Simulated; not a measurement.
Coupled-cluster diagnostics for Cu(C2H4)F (C₂H₄CuF).

Geometry of the singlet (B3LYP-D4/def2-SVP):

```tsv
atom	x (Å)	y (Å)	z (Å)
Cu1	1.0589	-0.6897	-0.2071
C2	-0.7952	0.1288	-0.4986
C3	-0.2771	0.5644	0.6992
H4	-0.7121	0.7352	-1.4068
H5	-1.4893	-0.7172	-0.5424
H6	-0.5415	0.0770	1.6437
H7	0.2351	1.5290	0.7797
F8	2.5212	-1.6274	-0.4676
```

Correlated methods freeze 12 core orbitals.

(1) Estimate the CCSD(T) correlation energy, the shares of MP2 and (T), T1 and the reference's ⟨S²⟩ for: charge 0, singlet, own geometry in def2-TZVPP; and the rough time on 2 threads of Arm Neoverse V1 on a shared host.

## Answers

(1) 
```tsv
state	basis	correlation (eV)	MP2 share (%)	(T) share (%)	T1	⟨S²⟩ (pure)	wall time
charge 0, singlet, own geometry	def2-TZVPP	-30.842	101.4	4.4	0.027	0.00 (0.00)	2.9 min
```
Customary marks for T1 are 0.02 (closed shells), 0.045 (open shells) and about 0.05 (3d metals). T1 exceeds 0.02 in 1 of 1 rows and 0.045 in 0; the higher it lies, the less the single-reference result can be trusted.
